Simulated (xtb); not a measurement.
xtb input:

```bash
xtb mol.xyz --gfn 1 --sp --chrg 0 --uhf 2
```
mol.xyz:
```
2

Al    -0.00000000    -0.00000000    -0.11472573
H      0.00000000     0.00000000     1.49143454
```

Q: Predict the final energy.

A: -1.53298 Eh (GFN1-xTB).
